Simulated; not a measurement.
Ideal-gas functions of CH₄ClFOSn, SMILES `C[O][SnH]([F])[Cl]` at 298.15 K and 1 bar, from a frequency run at PBE0-D4/def2-TZVP.

Molar mass 205.2 g/mol, point group C1 (symmetry number 1), electronic degeneracy 1, moments of inertia 200.277, 269.206, 359.5 u Å². Harmonic wavenumbers (cm⁻¹, unscaled): 52, 98, 109, 146, 188, 258, 385, 533, 544, 588, 632, 1102, 1177, 1193, 1475, 1493, 1498, 2023, 3018, 3085, 3114.

Use S(trans) = R[1.5 ln M + 2.5 ln T − 1.1517]; rotational temperatures θ = 24.2544 K / I; S(rot) = R[ln(√π/σ · √(T³/θAθBθC)) + 1.5]; for each mode x = 1.438777 ν̃/T, S = R[x/(eˣ − 1) − ln(1 − e⁻ˣ)] and H = RT x/(eˣ − 1); 1 cm⁻¹ = 0.0119627 kJ/mol; R = 8.31446 J/(mol·K).

**Question.** By hand: the entropy, in J/(mol·K).

**Answer.** Translation 175.3. Rotation: θ = 0.1211, 0.0901, 0.0675 K, giving 118.3. Vibration, mode by mode: 19.83, 14.62, 13.75, 11.40, 9.40, 7.01, 4.27, 2.43, 2.33, 1.97, 1.66, 0.26, 0.19, 0.18, 0.05, 0.05, 0.05, 0.01, 0.00, 0.00, 0.00, in all 89.5. Electronic 0.0. Sum 383.1 J/(mol·K).

**Question.** By hand: H − E and G − E in kJ/mol, counted from the electronic energy.

**Answer.** Zero-point energy ½ × 22711 × 0.0119627 = 135.8; thermal vibration 13.4; translation, rotation and pV give 4 RT = 9.9. H − E = 159.1 kJ/mol, and G − E = 159.1 − 298.15 × 383.1/1000 = 44.9 kJ/mol.

Vibration gives 23 % of the entropy, 59.6 J/(mol·K) of it from the modes under 150 cm⁻¹: soft modes count most, and the harmonic formula is weakest for them. The sum counts one conformer and one mirror image; others add a mixing term.

Wall-clock times of runs on this molecule (9 atoms): PBE0-D4/def2-TZVP relaxation, 35 s; PBE0-D4/def2-TZVP vibrational analysis, 2 min. They ran on 4 threads (processor not recorded). The program was a development build.
